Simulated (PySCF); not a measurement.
PySCF input for C₄H₁₃NOSn, SMILES C[N](C)[Sn]([CH3])([CH3])[OH], C-PCM-M06-2X/def2-SVP. Geometry: B3LYP-D3(BJ)/def2-SVP. The def2 effective core potentials stand for the cores of Sn; spin–orbit coupling is left out. The values are those of a single conformer.

```python
import numpy as np
from pyscf import gto, scf, dft
from pyscf.solvent import pcm

mol = gto.M(
    atom='''
    C     1.99059108   -0.42023165    1.67717559
    N     1.35310712    0.44737784    0.71488562
    C     2.27917553    1.27538772   -0.02389332
    Sn   -0.43282345   -0.07659232   -0.15025047
    C    -1.26723781    1.66470520   -1.09328988
    C    -1.59152936   -1.09343222    1.36260608
    O    -0.14961114   -1.30366421   -1.72618873
    H     1.24351460   -1.01140165    2.23121115
    H     2.55866649    0.16772057    2.42681614
    H     2.71421137   -1.13617917    1.22533030
    H     2.85843585    1.92948421    0.65934924
    H     1.74257170    1.93343416   -0.72643351
    H     3.02106810    0.69541482   -0.61641535
    H    -0.97224131    2.56727876   -0.54005665
    H    -2.36371921    1.59124069   -1.11222550
    H    -0.89120876    1.71912465   -2.12424172
    H    -1.18186080   -2.09675190    1.54658508
    H    -1.56844031   -0.51439842    2.29693671
    H    -2.63098624   -1.18893051    1.01811684
    H     0.37030393   -2.08732546   -1.50272958
    ''',
    basis='def2-SVP',
    ecp={'Sn': 'def2-svp'},
    charge=0,
    spin=0,
    max_memory=1600,
    verbose=3,
)
mf = dft.RKS(mol, xc='m06-2x').density_fit(auxbasis='def2-universal-jkfit')
mf.grids.level = 4
mf.conv_tol = 1e-9
mf.max_cycle = 100
mf.kernel()
res = {}
for name, eps in {'water': 78.355, 'acetonitrile': 35.688, '1-octanol': 9.8629}.items():
    s = mf.PCM()
    s.with_solvent.method, s.with_solvent.eps, s.with_solvent.lebedev_order = 'C-PCM', eps, 17
    s.kernel(mf.make_rdm1())
    res[name] = (s.e_tot, eps, s.dip_moment(), s.mo_energy, s.converged)
    print(f'{name}: electrostatic solvation free energy {(s.e_tot - mf.e_tot) * 627.509474:.3f} kcal/mol')
```

It prints:

```
converged SCF energy = -504.093045063939

WARN: PCM is an experimental feature. It is still in testing.
Features and APIs may be changed in the future.

converged SCF energy = -504.103648454159
Dipole moment(X, Y, Z, Debye): -0.25611, -0.18227,  2.15079
water: electrostatic solvation free energy -6.654 kcal/mol

WARN: PCM is an experimental feature. It is still in testing.
Features and APIs may be changed in the future.

converged SCF energy = -504.103467868544
Dipole moment(X, Y, Z, Debye): -0.25461, -0.17935,  2.14145
acetonitrile: electrostatic solvation free energy -6.540 kcal/mol

WARN: PCM is an experimental feature. It is still in testing.
Features and APIs may be changed in the future.

converged SCF energy = -504.102607865601
Dipole moment(X, Y, Z, Debye): -0.24765, -0.16585,  2.09771
1-octanol: electrostatic solvation free energy -6.001 kcal/mol
```

Self-consistency was reached.
